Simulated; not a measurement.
Species: Pm IV. Configuration: [Xe] 4f4. Calculated with a radial shooting solver on a logarithmic mesh with Libxc functionals: scalar-relativistic Kohn-Sham, PW91, spin-unpolarised, spherical densities, finite nucleus; Fermi nuclear charge, rms radius 4.962 fm.

Local quantities along the radius. ELF = 1/(1 + alpha^2) is the electron localisation function; alpha = (tau - tau_W)/tau_unif compares the Pauli kinetic energy density with that of the uniform gas; r v_xc is r times the local exchange-correlation potential (hartree bohr); -r V(r) is the screened charge that the Kohn-Sham potential presents (atomic units); 4 pi r^2 rho is in e/bohr. tau is taken from the large components.

r (bohr)	ELF	alpha	r v_xc	-r V(r)	4 pi r^2 rho
0.001498	0.999	0.02487	-0.1358	60.54	6.580
0.002014	0.999	0.02660	-0.1595	60.36	10.50
0.002708	0.999	0.02966	-0.1904	60.12	16.38
0.00367	0.999	0.03502	-0.2304	59.79	25.09
0.004934	0.998	0.04399	-0.2775	59.36	36.51
0.006634	0.996	0.06004	-0.3315	58.79	50.41
0.00892	0.992	0.09106	-0.3896	58.05	64.93
0.01209	0.975	0.1598	-0.4476	57.06	76.70
0.01625	0.908	0.3192	-0.4949	55.82	80.87
0.02185	0.673	0.6972	-0.5276	54.25	76.87
0.02961	0.368	1.312	-0.5523	52.24	71.33
0.03982	0.367	1.315	-0.6118	49.85	76.84
0.05353	0.620	0.7836	-0.7581	47.01	95.34
0.07255	0.745	0.5845	-0.8783	43.55	106.9
0.09754	0.558	0.8894	-0.9044	39.64	93.13
0.1311	0.335	1.408	-0.9083	35.28	79.18
0.1763	0.589	0.8359	-1.106	30.70	90.04
0.2389	0.747	0.5816	-1.216	25.85	84.91
0.3213	0.365	1.319	-1.064	21.20	47.95
0.4319	0.326	1.437	-1.085	16.79	37.07
0.5854	0.736	0.5987	-1.336	12.70	42.37
0.787	0.552	0.9010	-1.234	9.301	26.61
1.058	0.291	1.561	-1.062	6.834	13.19
1.434	0.608	0.8024	-1.104	5.252	8.936
1.928	0.692	0.6674	-0.9749	4.284	4.389
2.592	0.332	1.417	-0.6218	3.667	1.016
3.485	0.024	6.436	-0.6381	3.641	0.09835
4.723	0.000	82.05	-0.04964	3.050	0.002643

On this mesh the ELF has minima near r = 0.034, 0.13, 0.37, 1.1 bohr, which separate the shells, and maxima near 0.073 (0.75), 0.24 (0.75), 0.59 (0.74), 1.7 (0.71).

Self-consistent cycle (total energy in hartree, residual of the potential): 1: -10012.04830, 1e+01; 2: -10018.09879, 5e+00; 3: -10019.68109, 6e-01; 4: -10019.65371, 6e-01; 5: -10019.71141, 8e-02; 6: -10019.71548, 4e-03; 7: -10019.71548, 1e-04; 8: -10019.71548, 3e-05; 9: -10019.71548, 2e-05; 10: -10019.71548, 5e-06; 11: -10019.71548, 2e-06; 12: -10019.71548, 5e-07; 13: -10019.71548, 2e-08; 14: -10019.71548, 9e-09.

Run time: the run behind this took 0.15 s of wall time on one thread (processor not recorded).
